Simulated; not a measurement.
```yaml
crystal:
  periodic: [false, false, false]
  atoms:
    - {symbol: Sn, position_ang: [-0.806845, -0.214136, -1.951040]}
    - {symbol: Sn, position_ang: [0.161172, 1.199425, 0.643587]}
    - {symbol: Sn, position_ang: [1.954635, -1.163579, -1.087385]}
    - {symbol: Sn, position_ang: [-1.928629, -1.524972, 0.558294]}
    - {symbol: Cl, position_ang: [-0.854200, 2.359611, -1.498375]}
    - {symbol: Cl, position_ang: [0.696081, -1.973531, 1.208802]}
    - {symbol: Cl, position_ang: [-2.146189, 0.422875, 2.136952]}
    - {symbol: Cl, position_ang: [2.923986, 0.894308, -0.010827]}
basis:
  gaussian: {orbitals: def2-TZVP, initial_orbitals: start.molden}
hamiltonian: {xc: {name: wB97M-V}}
scf: {omitted_lower_state_checks: [starts]}
output: {orbitals: {seedname: orbitals}}
```

The file start.molden holds the orbitals of an earlier run on this structure, at another level or in another basis.

```sh
$ dft run in.yaml --threads 4 --pin off --events-out ev --progress --plain --max-ram 4787MiB
```

Task: Does this run fit into the memory that it is given?

Result: No. It has 348 basis functions, and the program plans for 6 GiB where 5 GiB are given.

The wB97M-V/def2-TZVP single point behind this (8 atoms in its input) lasted 14 s of wall time on 4 threads of Intel Xeon at 2.5 GHz. The host was shared with other jobs. The program was a development build.
